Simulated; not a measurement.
Molecule: fluoride with 2 HF, H2F3, charge -1, multiplicity 1. It need not be the lowest isomer of its formula. 
Coordinates optimised at B3LYP-D3(BJ)/def2-TZVP:
SMILES: F.F.[F-]
```xyz
5

F      0.0970    -0.2137    -0.6592
F      1.9022    -0.5128     0.8275
H      1.1183    -0.3785     0.1986
F     -2.0018     0.7322    -0.1507
H     -1.0951     0.3274    -0.3560
```
Charge -1, spin multiplicity 1.

Parts of the frozen-core correlation energy in STO-3G (hartree). Frozen orbitals: 3; correlated occupied orbitals by spin: 12 and 12; virtual: 2 and 2. No spin-orbit coupling. No relativistic terms.

| term | value |
|---|---|
| reference (HF) | -295.00593 |
| MP2 opposite-spin | … |
| MP2 same-spin | … |
| CCSD correlation | … |
| (T) | -0.00083 |
| FCI minus CCSD(T) | -0.00015 |
| T1 diagnostic | 0.006 |
| largest doubles amplitude | 0.067 |

Problem. Fill in the missing entries.

Solution. 
- MP2 opposite-spin, value: -0.04079
- MP2 same-spin, value: -0.00188
- CCSD correlation, value: -0.05431
